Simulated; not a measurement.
U12+, configuration [Hg]. Method: scalar-relativistic Kohn-Sham, SCAN, spin-polarised, spherical densities, finite nucleus; meta-GGA in the generalised Kohn-Sham scheme; Fermi nuclear charge, rms radius 5.8571 fm; computed with a radial shooting solver on a logarithmic mesh with Libxc functionals.

Radial electron density D(r) = 4 pi r^2 rho(r):

| r (bohr) | D(r) (e/bohr) |
|---|---|
| 0.0008358 | 17.39 |
| 0.001106 | 25.10 |
| 0.001475 | 35.96 |
| 0.001952 | 49.85 |
| 0.002582 | 67.10 |
| 0.003417 | 86.92 |
| 0.004557 | 107.7 |
| 0.006029 | 124.2 |
| 0.007978 | 132.6 |
| 0.01064 | 129.8 |
| 0.01408 | 120.5 |
| 0.01863 | 117.3 |
| 0.02484 | 134.6 |
| 0.03287 | 166.1 |
| 0.04349 | 180.8 |
| 0.05755 | 160.3 |
| 0.07676 | 143.1 |
| 0.1016 | 165.4 |
| 0.1344 | 166.4 |
| 0.1792 | 116.8 |
| 0.2371 | 111.6 |
| 0.3138 | 122.8 |
| 0.4185 | 75.62 |
| 0.5537 | 42.41 |
| 0.7326 | 35.39 |
| 0.9694 | 20.47 |
| 1.293 | 7.026 |
| 1.711 | 1.554 |
| 2.263 | 0.1421 |
| 3.019 | 0.002853 |

D(r) has 4 maxima, at r = 0.00857, 0.0425, 0.118, 0.292 bohr, and minima at 0.0173, 0.0749, 0.209 bohr, inside which lie 1.85, 10.87, 30.07 electrons.

Time and hardware: the run behind this took 0.35 s on one thread (processor not recorded).
